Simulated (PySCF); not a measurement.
**SiAt: from constants to spectrum**

UHF-CCSD(T) constants of SiAt, ²Π (doublet), unpaired electrons π ↑ (Si cc-pV(D+d)Z, At cc-pVDZ-PP with ECP60; scalar-relativistic core potentials (PySCF 2.14); masses 27.9769 and 209.9871 u):

- ωe: 324.0 cm⁻¹
- ωexe: 0.996 cm⁻¹
- Be: 0.10269 cm⁻¹
- αe: 0.000442 cm⁻¹
- De to Si + At: 2.53 eV

Problem. What force constant and bond length do these constants imply?

Solution. Reduced mass μred = 24.688 u; k = 5.8918×10⁻⁷·μred·ωe² (u, cm⁻¹, mdyn/Å) = 1.53 mdyn/Å; Re = √(16.8576/(μred·Be)) (u, cm⁻¹, Å) = 2.579 Å.

Problem. Estimate the centrifugal constant D from the Kratzer relation and find the Dunham coefficient a1.

Solution. D = 4Be³/ωe² = 4.13e-08 cm⁻¹; a1 = −1 − αeωe/(6Be²) = -3.26.

Correlated steps freeze 9 core orbitals. Correlated levels converge slowly with the basis: in double zeta they bind strong bonds too weakly, by up to about 1 eV, and carry superposition errors of some tenths. These are scalar-relativistic numbers at best; spin–orbit coupling would shift them, the dissociation energy most. The state was picked by a PBE0 search and need not be the measured ground state.
